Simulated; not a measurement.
Reactions of C2H6GeOSi (`[OH][GeH2][C]#C[SiH3]`).

Calculated with an electronic-structure code (gas phase, PBE0-D4/def2-TZVP geometries, no zero-point term in ΔE). CBS: MP2 limit from def2 TZ/QZ plus the TZ coupled-cluster correction, frozen cores. This one scheme is used for every species, atoms too. No spin–orbit coupling; open shells (•) take unrestricted orbitals. Spin–orbit coupling would lower the free atoms: a little for C, O, Si; clearly for Ge. def2 core potentials past Kr. For Ge, In outer-core shells are correlated without core-valence functions, so the limit isn't a true one: a few kJ/mol of doubt a bond, and 10 to 20 or more in all where bonds break to atoms. Scalar relativity is left out up to krypton. One conformer a species, not always the lowest.

(1) Order these by ΔE at CCSD(T)/CBS, lowest first. (Estimate.)
A. `[OH][GeH2][C]#C[SiH3]` → `O[SiH2]C#[C][GeH3]`
B. `[OH][GeH2][C]#C[SiH3]` → 2 C• + Ge• + 6 H• + O• + Si•
C. `[OH][GeH2][C]#C[SiH3]` + `[OH][In]([OH])[Cl]` → `[OH][In]([Cl])[O][SiH3]` + `C#[C][GeH2][OH]`
D. `[OH][GeH2][C]#C[SiH3]` + `C[SiH](O)O` → `C[SiH](O)[O][GeH2][OH]` + `C#C[SiH3]`
E. `[OH][GeH2][C]#C[SiH3]` + H₂O → `OC#C[SiH3]` + `[OH][GeH3]`
F. `[OH][GeH2][C]#C[SiH3]` → `[GeH2]` + `OC#C[SiH3]`
G. `[OH][GeH2][C]#C[SiH3]` + `NCS` → `[SiH3]NCS` + `C#[C][GeH2][OH]`
H. `[OH][GeH2][C]#C[SiH3]` + CH₃OH → `COC#C[SiH3]` + `[OH][GeH3]`

Largest T1 diagnostic: 0.016, for `[OH][In]([OH])[Cl]`.

Results:

(1) A (-68.2 kJ/mol), C (-59.6 kJ/mol), D (-41.5 kJ/mol), G (-9.0 kJ/mol), H (+100.4 kJ/mol), E (+121.6 kJ/mol), F (+306.1 kJ/mol), B (+3918.0 kJ/mol).

Wall-clock times of runs on species here (3 to 14 atoms): PBE0-D4/def2-TZVP relaxation (16 runs), 0.8 s to 3.7 min each on 2 to 4 threads, plus one NVIDIA H100 GPU for one of the runs; PBE0-D4/def2-TZVP vibrational analysis (12 runs), 0.8 s to 4.5 min each on 2 to 4 threads. They ran on various AMD EPYC, Arm Neoverse and Intel Xeon processors (where recorded). Some hosts and some GPUs were shared, and the program was a development build.
